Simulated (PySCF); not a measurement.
# Working out the ionisation energy of Po

Po [Xe] 4f14 5d10 6s2 6p4 (3P) → Po⁺ [Xe] 4f14 5d10 6s2 6p3 (4S). Calculation: PySCF 2.14, in aug-cc-pwCVTZ-PP with ECP60MDF; a scalar-relativistic core potential. Frozen: 5s2 5p6 5d10. Energies in hartree (1 hartree = 27.21139 eV):

```json
{"part": "UHF", "Po (lower)": "-236.726769", "Po⁺ (upper)": "-236.459601"}
{"part": "CCSD correlation", "Po (lower)": "-0.093447", "Po⁺ (upper)": "-0.065092"}
{"part": "(T)", "Po (lower)": "-0.002936", "Po⁺ (upper)": "-0.001685"}
```

Question: What does Hartree-Fock give?

Answer: (-236.459601) − (-236.726769) = 0.267168 hartree = 7.270 eV.

Question: What do CCSD and CCSD(T) give?

Answer: The CCSD correlation energies differ by 0.028355 hartree = 0.772 eV and the triples by 0.001251 hartree = 0.034 eV, so CCSD gives 8.042 eV and CCSD(T) 8.076 eV.

Reference: 8.418 eV (measured; NIST Atomic Spectra Database, ionization energies), between the lowest levels; spin-orbit coupling is absent from the calculation.

What remains against the reference includes basis incompleteness, the frozen core and higher excitations.
